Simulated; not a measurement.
`C=C[NH][GeH2][F]` and `C[NH][GeH2][F]` differ in one atom or group.

PBE0-D4/def2-TZVP geometries, multiplicity 1. Each molecule was computed in one conformer, which needn't be the lowest.

Scalar relativity is left out up to krypton.

```csv
property,`C=C[NH][GeH2][F]`
LUMO energy (PBE0/def2-TZVPP) / eV,0.31
LUMO energy (B3LYP/def2-TZVPP) / eV,0.05
size of the dipole moment (B3LYP/def2-TZVPP) / D,2.04
HOMO energy (B3LYP/def2-TZVPP) / eV,-6.12
size of the dipole moment (PBE/def2-TZVPP) / D,1.93
HOMO energy (PBE0/def2-TZVPP) / eV,-6.33
```

**Question.** What does the change do to each property? (Estimate.)

**Answer.** The program gave:
```tsv
property	`C[NH][GeH2][F]`	shift
LUMO energy (PBE0/def2-TZVPP) / eV	0.68	0.37
LUMO energy (B3LYP/def2-TZVPP) / eV	0.37	0.32
size of the dipole moment (B3LYP/def2-TZVPP) / D	2.09	0.05
HOMO energy (B3LYP/def2-TZVPP) / eV	-6.97	-0.85
size of the dipole moment (PBE/def2-TZVPP) / D	2.04	0.11
HOMO energy (PBE0/def2-TZVPP) / eV	-7.20	-0.87
```

With PBE0 the HOMO falls by 0.87 eV and the LUMO rises by 0.37 eV, so the gap widens by about 1.24 eV. PBE moves the HOMO by -0.56 eV and ωB97M-V by -1.03 eV. Dipoles are sizes alone; their direction can turn.

B3LYP here is the variant with VWN-RPA as its local correlation; programs differ in this.

Positive LUMOs are unbound, so they and the gaps depend on the basis.

Wall times of runs on species here (10 to 11 atoms): PBE0-D4/def2-TZVPP single point (2 runs), 2.4 to 3.7 s each; B97M-V/def2-TZVPP single point, 7.5 s; wB97M-V/def2-TZVPP single point (2 runs), 9.5 to 13 s each; PBE0-D4/def2-TZVP relaxation (2 runs), 20 to 32 s each; PBE0-D4/def2-TZVP vibrational analysis, 1.9 min. They ran on 4 threads of Arm Neoverse V1. The hosts were shared with other jobs. The program was a development build.
